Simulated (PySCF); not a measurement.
Ga(F)2(OH)(OH2) (F2GaH3O2), SMILES O.[OH][Ga]([F])[F] (of its parts, which are bonded in the computed structure), neutral, multiplicity 1. Atoms are numbered in the order given.

```xyz
8

Ga     0.1689    -0.0648    -0.1258
F      0.9719     1.4431     0.2956
F      0.9911    -1.5388     0.3324
O     -1.0112    -0.0706    -1.4680
H     -0.9314    -0.8127    -2.0744
O     -1.3297     0.3277     1.2294
H     -2.1031     0.4157     0.6486
H     -1.1402     1.2108     1.5821
```
Charge 0, spin multiplicity 1.

The structure is a stationary point at PBE0-D3(BJ)/def2-SVP. The structure was generated by enumeration; whether it is a known compound was not checked. One conformer was computed; it need not be the lowest.

These are PBE/def2-TZVP run with PySCF values and carry that method's errors.

Atomic charges (e):

| atom | meta-Löwdin | Löwdin | Mulliken | IAO |
|---|---|---|---|---|
| Ga1 | ___ | -0.18 | 0.67 | 1.24 |
| F2 | -0.50 | -0.11 | -0.37 | -0.53 |
| F3 | -0.48 | -0.09 | -0.34 | -0.51 |
| O4 | -0.73 | -0.19 | -0.54 | -0.77 |
| H5 | ___ | 0.17 | 0.31 | 0.36 |
| O6 | ___ | 0.00 | -0.45 | -0.58 |
| H7 | 0.38 | 0.20 | 0.36 | 0.40 |
| H8 | 0.38 | 0.20 | 0.36 | 0.40 |

Problem. What belongs in the gaps? (An estimate is asked for; the answer gives what the named calculation found.)

Solution. 
- Ga1, meta-Löwdin: 1.14
- H5, meta-Löwdin: 0.35
- O6, meta-Löwdin: -0.53
